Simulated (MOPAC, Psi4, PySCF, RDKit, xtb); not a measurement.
Two geometries of C₅H₆O, SMILES O=CCCC#C, relaxed at B3LYP-D3(BJ)/def2-SVP with one dihedral held; other torsions can differ between them too.

Structure A

```
12

C      2.8725    -0.0271     0.3810
C      1.6974    -0.3192     0.4084
C      0.2732    -0.6422     0.4315
C     -0.6097     0.5234    -0.0281
C     -2.0826     0.2003    -0.0037
O     -2.5434    -0.8595     0.3384
H      3.9168     0.2203     0.3609
H      0.0756    -1.5208    -0.2053
H     -0.0276    -0.9469     1.4478
H     -0.3492     0.8449    -1.0534
H     -0.4485     1.4204     0.5979
H     -2.7515     1.0383    -0.3362
```

Structure B

```
12

C     -2.8695    -0.0500     0.3760
C     -1.6905    -0.3264     0.3945
C     -0.2628    -0.6294     0.4114
C      0.6142     0.5853     0.0344
C      2.0804     0.1991    -0.0174
O      2.5120    -0.6451    -0.7614
H     -3.9170     0.1840     0.3595
H     -0.0406    -1.4467    -0.2950
H      0.0220    -0.9989     1.4122
H      0.3226     0.9403    -0.9683
H      0.4556     1.4109     0.7444
H      2.7645     0.7481     0.6827
```

Q: Which is lower in energy at the level DF-MP2 (frozen core)/cc-pVTZ // B3LYP-D3(BJ)/def2-SVP run with Psi4, and by how much?

A: A is lower, by 2.38 kcal/mol (dihedral C3–C4–C5–O6: 0° in A, 60° in B).

E(B) − E(A) in kcal/mol at the other levels, on the same two geometries: MMFF94 // B3LYP-D3(BJ)/def2-SVP (RDKit) 2.80; B3LYP/def2-TZVP // B3LYP-D3(BJ)/def2-SVP (Psi4) 2.34; B3LYP-D3(BJ)/def2-TZVP // B3LYP-D3(BJ)/def2-SVP (Psi4) 2.36; PBE/def2-TZVP // B3LYP-D3(BJ)/def2-SVP (Psi4) 2.44; PBE-D3(BJ)/def2-TZVP // B3LYP-D3(BJ)/def2-SVP (Psi4) 2.46; r2SCAN/def2-TZVP // B3LYP-D3(BJ)/def2-SVP (Psi4) 2.70; HF/cc-pVTZ // B3LYP-D3(BJ)/def2-SVP (Psi4) 2.55; UFF // B3LYP-D3(BJ)/def2-SVP (RDKit) -2.57; AM1, restricted, heats of formation // B3LYP-D3(BJ)/def2-SVP (MOPAC) 0.85; PM6, restricted, heats of formation // B3LYP-D3(BJ)/def2-SVP (MOPAC) 0.88; GFN1-xTB // B3LYP-D3(BJ)/def2-SVP (xtb) 1.40; restricted B3LYP/6-31G*, spherical d, density fitting // B3LYP-D3(BJ)/def2-SVP (PySCF) 2.50; restricted B3LYP/6-311+G**, spherical d, density fitting // B3LYP-D3(BJ)/def2-SVP (PySCF) 2.29; restricted B3LYP/3-21G // B3LYP-D3(BJ)/def2-SVP (PySCF) 3.47; restricted BP86/6-31G*, spherical d, density fitting // B3LYP-D3(BJ)/def2-SVP (PySCF) 2.56.
